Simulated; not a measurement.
Consider the cleavage of the Si–Sn bond: `Cl[SiH2][SnH3]` + `CO[SiH](F)S` → `CO[SiH](F)S[SiH2]Cl` + `[SnH4]`.

Calculated with an electronic-structure code (gas phase, PBE0-D4/def2-TZVP geometries, no zero-point term in ΔE). CCSD(T)/CBS adds triple-zeta CCSD(T) − MP2 to the extrapolated MP2 energy (def2 sets, frozen cores). DFT in def2-TZVPP. B3LYP here is the variant with VWN-RPA as its local correlation; programs differ in this. def2 core potentials past Kr. For Sn outer-core shells are correlated without core-valence functions, which leaves a few kJ/mol of doubt a bond. Each species was taken in one conformer, which may not be the lowest.

| level | ΔE (kcal/mol) | difference from CCSD(T)/CBS |
| --- | --- | --- |
| PBE-D4 | -10.4 | 0.2 |
| r2SCAN-D4 | -11.8 | -1.2 |
| PBE0-D4 | -10.9 | -0.3 |
| B3LYP-D4 | -11.3 | -0.7 |
| ωB97X-V | -11.5 | -0.9 |
| ωB97M-V | -12.0 | -1.4 |
| B2PLYP | -10.7 | -0.1 |
| PBE | -9.0 | 1.6 |
| r2SCAN | -11.4 | -0.8 |
| PBE0 | -9.7 | 0.9 |
| B3LYP | -9.1 | 1.5 |
| HF/def2-TZVPP | -10.9 | -0.3 |
| MP2/def2-TZVPP | -12.7 | -2.1 |
| SCS-MP2/def2-TZVPP | -12.1 | -1.5 |
| CCSD/def2-TZVPP | -10.8 | -0.2 |
| CCSD(T)/def2-TZVPP | -11.3 | -0.7 |
| HF/def2-QZVPP | -10.9 | -0.3 |
| MP2/def2-QZVPP | -12.3 | -1.7 |
| SCS-MP2/def2-QZVPP | -11.8 | -1.2 |
| HF/CBS(def2) | -10.9 | -0.3 |
| MP2/CBS(def2) | -12.0 | -1.4 |
| CCSD/CBS(def2) | -10.1 | 0.5 |
| CCSD(T)/CBS | -10.6 | 0 |

Largest T1 diagnostic among the species: 0.013.

The D4 term adds −2.2 kcal/mol with B3LYP and −1.2 kcal/mol with PBE0; it sums over pairs of atoms, weighted by their polarisabilities, and B3LYP, whose exchange is more repulsive, gets the larger term.

CCSD(T)/CBS has its own doubt, a few kJ/mol and more with outer-core shells, so smaller differences from it don't rank the levels.

Wall-clock times of runs on species here (5 to 13 atoms): PBE-D4/def2-TZVPP single point (4 runs), 0.71 to 7 s each on 2 to 4 threads, plus one NVIDIA H100 GPU for one of the runs; PBE0-D4/def2-TZVP vibrational analysis (3 runs), 22 s to 2.4 min each on 2 to 4 threads. They ran on various AMD EPYC, Arm Neoverse and Intel Xeon processors. The hosts and some GPUs were shared, so the times are rough. The program was a development build.
